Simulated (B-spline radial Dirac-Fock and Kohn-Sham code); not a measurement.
# Scattering functions of Ac⁶⁶⁺

System: Ac⁶⁶⁺ in the configuration 1s2 2s2 2p6 3s2 3p6 3d5.

Method: Dirac-Fock orbitals of the configuration average with a finite nucleus. Computed with a radial B-spline solver. f₀ is the Fourier transform of the spherical electron density, S the Waller-Hartree incoherent function, and s = sin θ/λ.

```
s (Å⁻¹)      f₀       S
      0  23.000   0.000
   0.08  22.984   0.015
   0.09  22.980   0.019
   0.11  22.969   0.029
   0.14  22.951   0.046
   0.17  22.927   0.068
    0.2  22.899   0.094
   0.25  22.843   0.147
    0.3  22.774   0.211
   0.36  22.676   0.302
   0.44  22.518   0.449
   0.54  22.279   0.669
   0.65  21.966   0.956
   0.79  21.496   1.383
   0.96  20.829   1.981
   1.17  19.882   2.816
   1.42  18.622   3.903
   1.73  16.942   5.312
    2.1  14.903   6.975
   2.55  12.576   8.846
    3.1  10.184  10.811
   3.77   8.070  12.730
   4.59   6.486  14.519
```

f₀ starts at the number of electrons, 23, and has fallen to half at s ≈ 2.80 Å⁻¹. The sum of ⟨r²⟩ over the electrons is 0.3431 bohr².
